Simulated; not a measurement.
Species: Cn. Configuration: [Rn] 5f14 6d10 7s2 (a chosen configuration; the ground configuration is not known). Method: scalar-relativistic Kohn-Sham, PBEsol, spin-polarised, spherical densities, finite nucleus; Fermi nuclear charge, rms radius 6.07 fm (estimated from 0.836 A^(1/3) + 0.57 fm); computed with a radial shooting solver on a logarithmic mesh with Libxc functionals.

Unscreened Slater integrals over Kohn-Sham orbitals (hartree). They are taken over the spin-up orbitals.

\begin{tabular}{lr}
integral & value \\ \hline
F0(6d,6d) & 0.51856 \\
F2(6d,6d) & 0.27069 \\
F4(6d,6d) & 0.17969 \\
F0(6d,7s) & 0.41785 \\
G2(6d,7s) & 0.14729 \\
F0(6d,6p) & 0.60621 \\
F2(6d,6p) & 0.29077 \\
G1(6d,6p) & 0.32238 \\
G3(6d,6p) & 0.20261 \\
F0(6d,5f) & 0.65896 \\
F2(6d,5f) & 0.18946 \\
F4(6d,5f) & 0.092988 \\
G1(6d,5f) & 0.061329 \\
G3(6d,5f) & 0.055824 \\
G5(6d,5f) & 0.045286 \\
F0(7s,7s) & 0.36835 \\
F0(7s,6p) & 0.45280 \\
G1(7s,6p) & 0.049168 \\
F0(7s,5f) & 0.47394 \\
G3(7s,5f) & 0.018287 \\
F0(6p,6p) & 0.77118 \\
F2(6p,6p) & 0.42229 \\
F0(6p,5f) & 0.90568 \\
F2(6p,5f) & 0.36532 \\
G2(6p,5f) & 0.17241 \\
G4(6p,5f) & 0.13839 \\
F0(5f,5f) & 1.2710 \\
F2(5f,5f) & 0.64895 \\
F4(5f,5f) & 0.43351 \\
F6(5f,5f) & 0.32257 \\
\end{tabular}

Timing: the calculation behind this took 0.31 s (wall time) on one thread (processor not recorded).
